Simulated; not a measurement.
Results of a calculation; reference values are marked as such.
Species: Pu+. Configuration: [Rn] 5f6 7s1.

Code: a radial shooting solver on a logarithmic mesh with Libxc functionals. Model: Dirac Kohn-Sham, BLYP, spin-unpolarised, spherical densities, point nucleus; open shells fill j = l - 1/2 first.

Energy parts (Ry):
part                        energy
total                  -59386.5149
kinetic                 73807.7866
electron-nucleus      -154243.0894
Hartree                 22048.2821
exchange-correlation     -999.4941

Orbitals (lengths in bohr, moments of r in powers of bohr):
| orbital | occ. | eigenvalue (Ry) | <1/r> | small-component weight |
|---|---|---|---|---|
| 1s1/2 | 2 | -8975.510 | 128.1 | 1.34e-01 |
| 2s1/2 | 2 | -1690.135 | 32.51 | 3.18e-02 |
| 2p1/2 | 2 | -1630.360 | 32.37 | 3.19e-02 |
| 2p3/2 | 4 | -1316.806 | 23.36 | 2.67e-02 |
| 3s1/2 | 2 | -429.7222 | 11.79 | 1.09e-02 |
| 3p1/2 | 2 | -402.6553 | 11.67 | 1.09e-02 |
| 3p3/2 | 4 | -329.9920 | 9.287 | 9.36e-03 |
| 3d3/2 | 4 | -287.6988 | 9.191 | 9.26e-03 |
| 3d5/2 | 6 | -273.1471 | 8.722 | 8.88e-03 |
| 4s1/2 | 2 | -111.0228 | 5.052 | 4.00e-03 |
| 4p1/2 | 2 | -98.77156 | 4.935 | 3.90e-03 |
| 4p3/2 | 4 | -79.61997 | 4.116 | 3.31e-03 |
| 4d3/2 | 4 | -60.28476 | 3.938 | 3.10e-03 |
| 4d5/2 | 6 | -56.79047 | 3.773 | 2.96e-03 |
| 4f5/2 | 6 | -31.34886 | 3.515 | 2.62e-03 |
| 4f7/2 | 8 | -30.42137 | 3.453 | 2.56e-03 |
| 5s1/2 | 2 | -25.05924 | 2.256 | 1.31e-03 |
| 5p1/2 | 2 | -20.23202 | 2.141 | 1.22e-03 |
| 5p3/2 | 4 | -15.57950 | 1.834 | 1.01e-03 |
| 5d3/2 | 4 | -8.55038 | 1.611 | 8.08e-04 |
| 5d5/2 | 6 | -7.86064 | 1.548 | 7.62e-04 |
| 5f5/2 | 6 | -0.58899 | 0.9735 | 3.31e-04 |
| 5f7/2 | 0 | -0.51552 | 0.9386 | 3.11e-04 |
| 6s1/2 | 2 | -4.00408 | 0.9399 | 3.13e-04 |
| 6p1/2 | 2 | -2.62162 | 0.8267 | 2.46e-04 |
| 6p3/2 | 4 | -1.89921 | 0.6940 | 1.81e-04 |
| 7s1/2 | 1 | -0.65658 | 0.3314 | 4.21e-05 |

The highest occupied level is 5f5/2 at -8.014 eV. Summed over all electrons, <r^2> = 74.31 bohr^2, which gives a Langevin (diamagnetic) susceptibility term of -58.9 x 10^-6 cm^3/mol.

Timing: the calculation behind this took 0.3 s of wall time on one thread (processor not recorded).
